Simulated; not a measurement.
Energy profile

The step: C₂H₈GaN ([CH3][NH][GaH][CH3]) → CH₃Ga ([CH3][Ga]) + CH₅N ([CH3][NH2]); bonds formed: N2–H4; bonds broken: Ga1–N2, Ga1–H4 (atoms numbered as in the saddle structure below).

```xyz
12
angstrom
Ga -0.9783 -0.8102 1.0455
N 0.9278 -0.6590 0.4208
C 1.6379 0.2805 -0.4308
H 0.4653 -0.6414 1.8640
C -2.1003 0.2653 -0.1953
H 1.4877 -1.4789 0.6288
H 1.0202 1.1664 -0.5915
H 1.8498 -0.1546 -1.4157
H 2.5889 0.6053 0.0035
H -3.1343 0.3480 0.1402
H -1.6785 1.2720 -0.2816
H -2.0864 -0.1935 -1.1880
```

Electronic energies by CCSD(T) at an estimated basis limit (MP2 extrapolated from triple and quadruple zeta, plus CCSD(T) − MP2 in triple zeta), on PBE0-D4/def2-TZVP structures; C2H8GaN, singlet; no counterpoise correction. Program: an electronic-structure code. Basis: def2-TZVPP and def2-QZVPP. Cores are frozen in the correlated methods. Filled d shells of the heavier atoms are correlated. The def2 sets are not built for correlating such inner shells, so the correlated values are less sure here. Extrapolation: Hartree–Fock as exp(−7.88 √X), correlation as X^−2.97.

Problem. Give the profile in kcal/mol, counted from the start structure. (An estimate is asked for; the value comes from the calculation.)

Solution. Computed:
```csv
point,kcal/mol
start structure,0.00
saddle,60.41
end structure,16.65
"separated: CH3Ga (linked as [CH3][Ga]; Ga1, C5, H10, H11, H12; singlet) + CH5N (linked as [CH3][NH2]; N2, C3, H4, H6, H7, H8, H9; singlet)",28.33
```

No T1 diagnostic of these runs exceeds 0.016. The restricted Hartree–Fock reference is unstable towards an unrestricted one at one or more of these structures.

For scale, one of the runs: CCSD(T)/def2-TZVPP, 253 basis functions, launched by `dft run in.yaml --threads 8 --pin off --events-out ev --progress --plain --max-ram 19148MiB`. Hardware: 8 CPU threads of an Arm Neoverse V1, shared host. Wall time 110 s; peak host memory 5.7 GiB.
